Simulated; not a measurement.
Results of a calculation; reference values are marked as such.
The ytterbium ion Yb4+, 66 electrons, occupied as [Xe] 4f12 (the NIST ground configuration).

Code: a radial shooting solver on a logarithmic mesh with Libxc functionals. Model: Dirac Kohn-Sham, B86b exchange with PBE correlation, spin-unpolarised, spherical densities, finite nucleus; open shells fill j = l - 1/2 first; Fermi nuclear charge, rms radius 5.3108 fm.

Energy parts (eV):
| part | energy |
|---|---|
| total | -382921.32 |
| kinetic | 425314.18 |
| electron-nucleus | -947190.87 |
| Hartree | 146950.76 |
| exchange-correlation | -7995.38 |

Orbitals (lengths in bohr, moments of r in powers of bohr; r(90%) holds 90 % of the orbital's charge):
| orbital | occ. | eigenvalue (eV) | r(90%) | <r^4> | <r^2> | small-component weight |
|---|---|---|---|---|---|---|
| 1s1/2 | 2 | -61210.34 | 0.0357 | 7.559e-07 | 0.0005300 | 6.90e-02 |
| 2s1/2 | 2 | -10411.25 | 0.129 | 0.0001157 | 0.008153 | 1.55e-02 |
| 2p1/2 | 2 | -9933.974 | 0.114 | 0.00007039 | 0.005860 | 1.55e-02 |
| 2p3/2 | 4 | -8886.910 | 0.124 | 0.00009811 | 0.007072 | 1.42e-02 |
| 3s1/2 | 2 | -2391.350 | 0.318 | 0.004344 | 0.05360 | 5.03e-03 |
| 3p1/2 | 2 | -2180.469 | 0.310 | 0.003876 | 0.04945 | 4.97e-03 |
| 3p3/2 | 4 | -1958.270 | 0.329 | 0.004960 | 0.05620 | 4.58e-03 |
| 3d3/2 | 4 | -1598.933 | 0.302 | 0.003445 | 0.04402 | 4.47e-03 |
| 3d5/2 | 6 | -1550.405 | 0.307 | 0.003716 | 0.04589 | 4.36e-03 |
| 4s1/2 | 2 | -515.9008 | 0.700 | 0.1044 | 0.2679 | 1.63e-03 |
| 4p1/2 | 2 | -430.4425 | 0.720 | 0.1160 | 0.2785 | 1.55e-03 |
| 4p3/2 | 4 | -379.8639 | 0.766 | 0.1488 | 0.3154 | 1.40e-03 |
| 4d3/2 | 4 | -239.1163 | 0.826 | 0.2004 | 0.3512 | 1.22e-03 |
| 4d5/2 | 6 | -229.8517 | 0.843 | 0.2171 | 0.3655 | 1.18e-03 |
| 4f5/2 | 6 | -57.8461 | 1.17 | 0.9094 | 0.6090 | 7.76e-04 |
| 4f7/2 | 6 | -56.3708 | 1.18 | 0.9743 | 0.6288 | 7.60e-04 |
| 5s1/2 | 2 | -103.3417 | 1.67 | 3.367 | 1.518 | 3.55e-04 |
| 5p1/2 | 2 | -78.7378 | 1.86 | 5.144 | 1.850 | 2.92e-04 |
| 5p3/2 | 4 | -71.4821 | 1.99 | 6.713 | 2.116 | 2.57e-04 |
| 5d3/2 | 0 | -38.9098 | 2.71 | 22.76 | 3.779 | 1.44e-04 |
| 5d5/2 | 0 | -38.1529 | 2.76 | 24.45 | 3.923 | 1.38e-04 |
| 6s1/2 | 0 | -34.2931 | 3.74 | 85.37 | 7.824 | 8.37e-05 |
| 6p1/2 | 0 | -27.8224 | 4.24 | 140.1 | 9.995 | 6.88e-05 |
| 6p3/2 | 0 | -26.3700 | 4.44 | 169.3 | 11.00 | 6.43e-05 |

The highest occupied level is 4f7/2 at -56.371 eV. The electron density at the nucleus is 1.027e+06 e/bohr^3.

The calculation behind this needed 0.18 s (wall time) on one thread (processor not recorded).
